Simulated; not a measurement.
Calculated with an electronic-structure code (gas phase, PBE0-D4/def2-TZVP geometries, no zero-point term in ΔE). CBS: MP2 limit from def2 TZ/QZ plus the TZ coupled-cluster correction, frozen cores. This one scheme is used for every species. Functionals use def2-TZVPP. Elements past krypton have def2 core potentials. For Sb outer-core shells are correlated without core-valence functions, which leaves a few kJ/mol of doubt a bond. One conformer a species, not always the lowest.

`F[Si](F)(Cl)Cl` + `SC[SiH2][SbH2]` → `F[Si](F)(S)Cl` + `ClC[SiH2][SbH2]`  (redistribution)

```csv
level,ΔE (kJ/mol)
PBE-D4,50.1
B2PLYP,56.1
r2SCAN,56.2
PBE0,53.9
SCS-MP2/def2-TZVPP,58.3
CCSD/def2-TZVPP,57.3
HF/def2-QZVPP,60.6
HF/CBS(def2),60.7
```

Problem. What does CCSD(T)/CBS give? (Estimate.)

Solution. The program gave: +55.8 kJ/mol. The listed levels differ from it by -5.7, 0.3, 0.4, -1.9, 2.5, 1.5, 4.8, 4.9 kJ/mol.

Largest T1 diagnostic among the species: 0.013.

CCSD(T)/CBS has its own doubt, a few kJ/mol and more with outer-core shells, so smaller differences from it don't rank the levels.

Wall-clock times of runs on species here: CCSD(T)/def2-TZVPP single point (4 runs), 3.5 s to 4.2 min each. They ran on 2 to 4 threads of AMD EPYC 7R13 or Arm Neoverse V1 (where recorded), plus one NVIDIA H100 GPU for one of the runs. Some shared hosts and GPUs; development build.
